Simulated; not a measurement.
Species: neutral tennessine. Configuration: [Rn] 5f14 6d10 7s2 7p4 7d1 (a chosen configuration; the ground configuration is not known). All-electron calculation, scalar-relativistic Kohn-Sham, LDA (Slater exchange, Perdew-Wang correlation), spin-polarised, spherical densities, point nucleus; open shells are filled with parallel spins first (spin-orbit coupling, left out, can overturn this in heavy ions). Program: a radial shooting solver on a logarithmic mesh with Libxc functionals.

X-ray form factor f0, the Fourier transform of the density (f0(0) = 117):

sin(theta)/lambda (1/angstrom),f0 (electrons)
0.05,114.874
0.1,110.599
0.15,105.382
0.2,99.881
0.25,94.506
0.3,89.413
0.4,80.212
0.5,72.332
0.6,65.646
0.8,55.057
1,47.107
1.25,39.759
1.5,34.396
2,26.632

Timing: the calculation behind this took 0.44 s of wall time on one thread (processor not recorded).
